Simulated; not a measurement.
`CB(F)[SiH2]F` + NH₃ → `CB(N)F` + `F[SiH3]`  (cleavage of the B–Si bond)

Computed with an electronic-structure code on PBE0-D4/def2-TZVP structures; ΔE is electronic, products minus reactants. CCSD(T)/CBS is the MP2 limit (def2-TZVPP, def2-QZVPP) plus CCSD(T) − MP2 in def2-TZVPP, frozen cores. This one scheme is used for every species. Functionals use def2-TZVPP. One conformer a species, not always the lowest.

```tsv
level	ΔE (kJ/mol)
r2SCAN-D4	-155.8
SCS-MP2/def2-QZVPP	-163.4
```

Question: What does CCSD(T)/CBS give? (An estimate is asked.)

Answer: the program gave: -155.8 kJ/mol. The listed levels differ from it by 0.0, -7.6 kJ/mol.

Largest T1 diagnostic among the species: 0.013.

In def2-TZVPP, CCSD(T) changes the Hartree–Fock value by +14.4 kJ/mol (the triples alone add +1.8 kJ/mol) and MP2 changes it by +7.8 kJ/mol. From PBE to PBE0 (25 % exact exchange), in def2-TZVPP and without D4, ΔE moves by −7.1 kJ/mol.

CCSD(T)/CBS has its own doubt, a few kJ/mol and more with outer-core shells, so smaller differences from it don't rank the levels.

Wall-clock times of runs on species here (4 to 10 atoms): PBE0-D4/def2-TZVPP single point (4 runs), 0.46 to 2.8 s each; MP2/def2-QZVPP single point (2 runs), 13 to 14 s each. They ran on 2 to 4 threads of AMD EPYC 7R13 or Intel Xeon Platinum 8488C (where recorded). Some hosts were shared with other jobs. The program was a development build.
